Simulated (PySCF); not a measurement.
Ga(OH)3(NH3) (GaH6NO3), SMILES N.[OH][Ga]([OH])[OH] (of its parts, which are bonded in the computed structure), neutral, multiplicity 1.

The structure is a stationary point at B3LYP-D3(BJ)/def2-SVP. The structure was generated by enumeration; whether it is a known compound was not checked. Other conformers were not sampled.

Method: ωB97X/def2-TZVP (PySCF).

Gas-phase values at a fixed geometry.

The total energy comes out as -2209.12156 hartree, the point group is C3 and the highest occupied level is -10.40 eV. The lowest empty level is 1.94 eV, the orbital gap is 12.34 eV and the dipole moment is 3.20 D. The quadrupole, principal values (traceless, Buckingham form, about the centre of nuclear charge) comes out as -8.47, -8.47, 16.94 D·Å, the mean static polarisability comes out as 45.4 bohr³ (6.73 Å³) and the polarisability, principal values comes out as 44.7, 45.8, 45.8 bohr³.
